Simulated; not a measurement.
Reactions of C₄H₆O, SMILES `C#COCC`.

Isolated molecules relaxed with PBE0-D4/def2-TZVP; ΔE leaves out vibrations. CCSD(T)/CBS is the MP2 limit (def2-TZVPP, def2-QZVPP) plus CCSD(T) − MP2 in def2-TZVPP, frozen cores. This one scheme is used for every species. DFT in def2-TZVPP. B3LYP here is the variant with VWN-RPA as its local correlation; programs differ in this. def2 core potentials past Kr. For Sn outer-core shells are correlated without core-valence functions, which leaves a few kJ/mol of doubt a bond. Each species was taken in one conformer, which may not be the lowest.

```csv
reaction,ωB97X-V (kJ/mol),ωB97M-V (kJ/mol),CCSD/CBS(def2) (kJ/mol),B3LYP-D4 (kJ/mol),CCSD(T)/CBS(def2) (kJ/mol)
`C#COCC` + `C[SiH3]` → `CCC[SiH3]` + `C#CO`,-11,-14,-17,-9,-17
`C#COCC` → `C#CO` + `C=C`,97,86,80,81,80
`C#COCC` → `C#CCOC`,-4,-5,-9,-3,-9
`C#COCC` + H₂ → `C#COC` + CH₄,-54,-54,-56,-56,-53
`C#COCC` → `C1=COCC1`,-169,-161,-158,-151,-160
`C#COCC` → `C1=CCOC1`,-155,-147,-146,-137,-146
`C#COCC` + `[NH2][Sn][SH]` → `C[S][Sn][NH2]` + `C#COC`,38,38,39,33,36
`C#COCC` → `C=CCC=O`,-155,-153,-152,-154,-153
`C#COCC` → `C=C/C=C\O`,-132,-135,-136,-144,-140
```

Largest T1 diagnostic: 0.016, for `[NH2][Sn][SH]`.

Wall-clock times of runs on species here (2 to 14 atoms): PBE0-D4/def2-TZVPP single point (15 runs), 0.05 to 3.8 s each; PBE0-D4/def2-TZVP vibrational analysis (12 runs), 0.15 s to 3 min each. They ran on 2 to 4 threads of various AMD EPYC, Arm Neoverse and Intel Xeon processors (where recorded). Some hosts were shared, and the program was a development build.
